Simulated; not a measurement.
Lr2+, 101 electrons, occupied as [Rn] 5f14 7s1. All-electron calculation, scalar-relativistic Kohn-Sham, Slater X-alpha with alpha = 0.869, spin-polarised, spherical densities, point nucleus; open shells are filled with parallel spins first (spin-orbit coupling, left out, can overturn this in heavy ions). Program: a radial shooting solver on a logarithmic mesh with Libxc functionals.

Normalised radial functions P(r) = r R(r), r in bohr:

| r | 6p up | 7s down |
|---|---|---|
| 0.002312 | 0.0131 | 0.0561 |
| 0.003706 | 0.0265 | 0.0608 |
| 0.005894 | 0.0512 | 0.0541 |
| 0.00945 | 0.0935 | 0.0264 |
| 0.01503 | 0.1495 | -0.0253 |
| 0.02409 | 0.1876 | -0.0800 |
| 0.03832 | 0.1228 | -0.0698 |
| 0.06143 | -0.1045 | 0.0508 |
| 0.09771 | -0.2517 | 0.1169 |
| 0.1566 | 0.0904 | -0.0838 |
| 0.2491 | 0.3256 | -0.1137 |
| 0.3994 | -0.3392 | 0.2237 |
| 0.6352 | -0.2647 | -0.0627 |
| 1.018 | 0.7844 | -0.3418 |
| 1.62 | 0.8532 | 0.2823 |
| 2.597 | 0.2846 | 0.7051 |
| 4.13 | 0.0287 | 0.3660 |
| 6.621 | 0.0004 | 0.0532 |

6p up: eigenvalue -49.102 eV, 4 radial nodes at r = 0.0509, 0.144, 0.326, 0.717 bohr, <r> = 1.48 bohr, 90 % of the charge inside 2.14 bohr. 7s down (empty): eigenvalue -17.699 eV, 6 radial nodes at r = 0.0122, 0.0521, 0.135, 0.292, 0.604, 1.37 bohr, <r> = 2.85 bohr, 90 % of the charge inside 4.08 bohr.

Cost: the calculation behind this took 0.65 s of wall time on one thread (processor not recorded).
